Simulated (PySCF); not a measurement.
Compound: CH₈B₂GeO.
Z-matrix (Å and degrees, GFN2-xTB geometry), rows numbered from 1:
```
B 
C   1  1.5537
B   2  1.6025  1  104.24
O   3  1.3257  2  122.24  1    85.15
Ge  4  1.7402  3  142.86  2    -3.59
H   1  1.1737  2  119.93  3   -87.28
H   1  1.1704  2  120.59  3    89.16
H   2  1.0871  1  113.48  3  -118.70
H   2  1.0910  1  112.53  3   116.37
H   3  1.1780  2  120.79  1   -94.21
H   5  1.4989  4  103.49  3   121.83
H   5  1.5019  4  112.55  3     0.70
H   5  1.4966  4  103.53  3  -120.71
```

PySCF, density fitting, gas phase, GFN2-xTB geometry. The standard run uses grid level 2 after a coarse-grid start, the def2-universal JK fitting basis (with tight functions added where the orbital basis needs them), an energy threshold of 1e-9 Eh and DIIS. Cycle counts include a coarse-grid stage where the run had one.

Problem. Standard PBE0/pcSseg-1: E = -2244.163577 Eh, HOMO -7.912 eV, LUMO -1.498 eV, dipole 1.899 D, 11 cycles (coarse-grid cycles included). What changes at PBE0/pcSseg-1 with: grid level 3?

Solution. E = -2244.163554 Eh (+0.023 mEh), HOMO -7.912 eV (0.000), LUMO -1.498 eV (0.000), dipole 1.899 D (0.000), 11 SCF cycles. Of the changed settings only the grid enters the energy expression; the total energy moves by 0.01 kcal/mol.

The cycles:
```
cycle   1  E = -2244.0205610793  dE = -2.982e-01  |g| = 1.121e+00  |ddm| = 3.161e+00
cycle   2  E = -2243.7904707252  dE =  2.301e-01  |g| = 1.549e+00  |ddm| = 1.571e+00
cycle   3  E = -2244.1474067822  dE = -3.569e-01  |g| = 2.997e-01  |ddm| = 1.190e+00
cycle   4  E = -2244.1629832911  dE = -1.558e-02  |g| = 6.895e-02  |ddm| = 2.220e-01
cycle   5  E = -2244.1635734839  dE = -5.902e-04  |g| = 8.172e-03  |ddm| = 4.568e-02
cycle   6  E = -2244.1635877548  dE = -1.427e-05  |g| = 3.550e-03  |ddm| = 1.061e-02
cycle   7  E = -2244.1635912095  dE = -3.455e-06  |g| = 3.729e-04  |ddm| = 3.346e-03
cycle   8  E = -2244.1635539606  dE = -2.807e-08  |g| = 3.622e-04  |ddm| = 1.106e-03
cycle   9  E = -2244.1635539534  dE =  7.262e-09  |g| = 4.068e-04  |ddm| = 5.248e-04
cycle  10  E = -2244.1635539858  dE = -3.239e-08  |g| = 4.357e-05  |ddm| = 2.923e-04
cycle  11  E = -2244.1635539861  dE = -3.338e-10  |g| = 1.345e-05  |ddm| = 3.895e-05
```

Run times: of two timed runs behind this (PBE0/pcSseg-1 NMR shielding; inputs of 13 atoms), the shorter took 21 s of wall time and the longer 31 s, on one thread of Arm Neoverse N1 or Intel Xeon Platinum 8223CL. The hosts were shared, so the times are rough.
